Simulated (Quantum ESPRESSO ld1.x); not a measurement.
Question: The aim is the americium ion Am+ in [Rn] 5f7 7s1. What will ld1.x (Quantum ESPRESSO 7.5) do with this input?

```
 &input
    zed=95.0,
    iswitch=1,
    rel=1,
    lsd=1,
    dft='SLA-VWN',
    config='[Rn] 5f7 7s1',
    tr2=1e-1,
    prefix='ld1',
    max_out_wfc=37,
    file_charge='ld1.rho',
 /
```

Answer: Inaccurate. The cycle stops early, after 6 iterations, and the energy is off by +7.467 hartree against the sound run.

Output (excerpt):

```
     Program LD1 v.7.5 starts

     --------------------------- All-electron run ----------------------------

     scalar relativistic calculation

     atomic number is 95.00
     dft =SLA-VWN   lsd =1 sic =0 latt =0  beta=0.20 tr2=1.0E-01
     Exchange-correlation= SLA-VWN
                           (   1   2   0   0   0   0   0)
     mesh =2145 r(mesh) =  99.29777 a.u. xmin = -8.00 dx = 0.00800
     1 Ry =  13.60569312 eV, c = 137.03599908

     n l     nl                  e(Ry)          e(Ha)          e(eV)
     1 0     1S 1( 1.00)     -9229.5029     -4614.7514   -125573.7840
     2 0     2S 1( 1.00)     -1747.5511      -873.7756    -23776.6446
     2 1     2P 1( 3.00)     -1433.9886      -716.9943    -19510.4095
     3 0     3S 1( 1.00)      -446.1082      -223.0541     -6069.6108
     3 1     3P 1( 3.00)      -359.8226      -179.9113     -4895.6355
     4 0     4S 1( 1.00)      -115.9461       -57.9731     -1577.5274
     4 1     4P 1( 3.00)       -87.8008       -43.9004     -1194.5904
     3 2     3D 1( 5.00)      -288.9577      -144.4788     -3931.4696
     5 0     5S 1( 1.00)       -26.3191       -13.1596      -358.0902
     5 1     5P 1( 3.00)       -17.4633        -8.7316      -237.5998
     4 2     4D 1( 5.00)       -60.8885       -30.4442      -828.4300
     6 0     6S 1( 1.00)        -4.1398        -2.0699       -56.3243
     5 2     5D 1( 5.00)        -8.5402        -4.2701      -116.1950
     4 3     4F 1( 7.00)       -32.8308       -16.4154      -446.6864
     6 1     6P 1( 3.00)        -2.0841        -1.0421       -28.3558
     5 3     5F 1( 7.00)        -0.5816        -0.2908        -7.9135
     7 0     7S 1( 1.00)        -0.6546        -0.3273        -8.9069
     1 0     1S 2( 1.00)     -9229.5022     -4614.7511   -125573.7742
     2 0     2S 2( 1.00)     -1747.5475      -873.7738    -23776.5953
     2 1     2P 2( 3.00)     -1433.9853      -716.9927    -19510.3641
     3 0     3S 2( 1.00)      -446.0563      -223.0282     -6068.9052
     3 1     3P 2( 3.00)      -359.7687      -179.8844     -4894.9029
     4 0     4S 2( 1.00)      -115.9065       -57.9533     -1576.9887
     4 1     4P 2( 3.00)       -87.7641       -43.8821     -1194.0915
     3 2     3D 2( 5.00)      -288.9140      -144.4570     -3930.8751
     5 0     5S 2( 1.00)       -26.1456       -13.0728      -355.7295
     5 1     5P 2( 3.00)       -17.2438        -8.6219      -234.6142
     4 2     4D 2( 5.00)       -60.8483       -30.4242      -827.8837
     6 0     6S 2( 1.00)        -3.8780        -1.9390       -52.7623
     5 2     5D 2( 5.00)        -8.2783        -4.1392      -112.6326
     4 3     4F 2( 7.00)       -32.7752       -16.3876      -445.9289
     6 1     6P 2( 3.00)        -1.8786        -0.9393       -25.5591
     5 3     5F 2( 0.00)        -0.3261        -0.1631        -4.4374
     7 0     7S 2( 0.00)        -0.5655        -0.2828        -7.6946

     final scf error:  1.7E-02 reached in   6 iterations

     Etot =  -60736.103463 Ry,  -30368.051732 Ha, -826356.785210 eV
     Total magnetization:    8.00 Bohr mag.

     Ekin =   72607.504772 Ry,   36303.752386 Ha,  987875.428350 eV
     Encl = -154836.811178 Ry,  -77418.405589 Ha,-2106662.137032 eV
     Eh   =   22464.864080 Ry,   11232.432040 Ha,  305650.046720 eV
     Exc  =    -971.661137 Ry,    -485.830568 Ha,  -13220.123248 eV
```

Run on one thread of a shared host, so times are rough (Intel(R) Xeon(R) Processor @ 2.60GHz): 0.68 s of CPU time, 0.69 s wall, 6 iterations on 2145 mesh points.
